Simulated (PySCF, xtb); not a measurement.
C₃H₆BNO₂, SMILES OB1CN=COC1. One conformer was computed; it need not be the lowest.

Harmonic wavenumbers (cm⁻¹) from GFN2-xTB (xtb) at its own minimum, in rising order: 38, 113, 313, 325, 446, 466, 473, 581, 690, 725, 844, 879, 905, 907, 940, 1001, 1117, 1148, 1167, 1190, 1246, 1277, 1320, 1365, 1436, 1453, 1749, 2869, 2900, 2909, 2944, 3026, 3574.

What does PBE-D3(BJ)/def2-SVP run with PySCF give at its own minimum? (Estimate from the structure and the level; the computed values follow.)

35, 67, 319, 332, 451, 468, 476, 521, 668, 686, 849, 874, 919, 921, 949, 982, 1106, 1164, 1199, 1203, 1236, 1288, 1335, 1356, 1387, 1423, 1712, 2926, 2934, 2958, 2964, 3074, 3692. Paired by order, the mean absolute difference is 25 cm⁻¹ and the zero-point energies are 60.5 and 60.7 kcal/mol.
